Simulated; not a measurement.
Species: Cm III. Configuration: [Rn] 5f8 (the NIST ground configuration). Calculated with a radial shooting solver on a logarithmic mesh with Libxc functionals: scalar-relativistic Kohn-Sham, r2SCAN, spin-polarised, spherical densities, finite nucleus; open shells are filled with parallel spins first (spin-orbit coupling, left out, can overturn this in heavy ions); meta-GGA in the generalised Kohn-Sham scheme; Fermi nuclear charge, rms radius 5.8153 fm.

Normalised radial functions P(r) = r R(r), r in bohr:

```
   r/bohr * 6s up, o 6s down, + 5f up (the largest magnitude, 0.975, reaches the edge; | marks zero, & curves that meet)
0.0007189                             + &
0.0009821                             + &
 0.001353                             + o*
 0.001848                             +  &
 0.002545                             +  &
 0.003476                             +   &
 0.004787                             +   &
  0.00654                             +  o*
 0.009007                             +  &
   0.0124                             +&
  0.01695                            &+
  0.02334                         &   +
  0.03188                       &     +
   0.0439                         &   |+
  0.05998                             & +
   0.0826                             |   + &
   0.1128                             |      &
   0.1554                            &|          +
    0.214                  *o         |             +
   0.2924                       &     |         +
   0.4026                             +         &
     0.55               +             |              &
   0.7575    +                    &   |
    1.035   +&                        |
    1.425  &      +                   |
    1.947             o* +            |
    2.681                       +&    |
    3.692                           +&|
    5.044                            +&
    6.946                             &
     9.49                             &
```

6s up: eigenvalue -68.974 eV, 5 radial nodes at r = 0.0142, 0.0591, 0.152, 0.333, 0.719 bohr, <r> = 1.36 bohr, 90 % of the charge inside 1.93 bohr. 6s down: eigenvalue -65.069 eV, 5 radial nodes at r = 0.0142, 0.0591, 0.152, 0.333, 0.718 bohr, <r> = 1.38 bohr, 90 % of the charge inside 1.97 bohr. 5f up: eigenvalue -18.228 eV, 1 radial node at r = 0.401 bohr, <r> = 1.24 bohr, 90 % of the charge inside 2.01 bohr.

Run time: the calculation behind this needed 0.39 s of wall time on one thread (processor not recorded).
